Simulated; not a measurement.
Reactions of CH₇FSi₂, SMILES `F[SiH2]C[SiH3]`.

Gas-phase electronic energies from the program, PBE0-D4/def2-TZVP geometries. CBS: MP2 limit from def2 TZ/QZ plus the TZ coupled-cluster correction, frozen cores. This one scheme is used for every species. Open shells (•) are unrestricted, without spin–orbit coupling. Elements past krypton have def2 core potentials. For Ga, I outer-core shells are correlated without core-valence functions, which leaves a few kJ/mol of doubt a bond. Scalar relativity is left out up to krypton. Each species was taken in one conformer, which may not be the lowest.

(1) Order these by ΔE at CCSD(T)/CBS, lowest first. (An estimate is asked.)
A. `F[SiH2]C[SiH3]` → `[CH2]` (triplet) + `F[SiH2][SiH3]`
B. `F[SiH2]C[SiH3]` + `C=CN[SiH2]Cl` → `C=CN([SiH3])[SiH2]Cl` + `C[SiH2]F`
C. `F[SiH2]C[SiH3]` → `[CH2][SiH3]`• + `F[SiH2]`•
D. `F[SiH2]C[SiH3]` + `[SH][GaH2]` → `[SiH3]C[S][GaH2]` + `F[SiH3]`
E. `F[SiH2]C[SiH3]` + `F[C](F)F`• → `F[SiH2]C[SiH2]`• + `FC(F)F`
F. `F[SiH2]C[SiH3]` + HI → `[SiH3]C[SiH2]I` + H–F
G. `F[SiH2]C[SiH3]` + `NBO` → `NBOC[SiH2]F` + SiH₄
H. `F[SiH2]C[SiH3]` + CH₃OH → `COC[SiH2]F` + SiH₄

Largest T1 diagnostic: 0.014, for `F[C](F)F`•.

Answers

(1) E (-16.2 kcal/mol), B (-8.8 kcal/mol), F (+9.5 kcal/mol), D (+17.2 kcal/mol), H (+26.5 kcal/mol), G (+28.7 kcal/mol), C (+97.2 kcal/mol), A (+118.5 kcal/mol).

Wall-clock times of runs on species here (2 to 14 atoms): PBE0-D4/def2-TZVP relaxation (22 runs), 0.76 to 56 s each on 2 to 4 threads, plus one NVIDIA H100 GPU for 3 of the runs; PBE0-D4/def2-TZVP vibrational analysis (16 runs), 1.2 s to 2 min each on 2 to 4 threads. They ran on various AMD EPYC, Arm Neoverse and Intel Xeon processors (where recorded). Some hosts and some GPUs were shared, and the program was a development build.
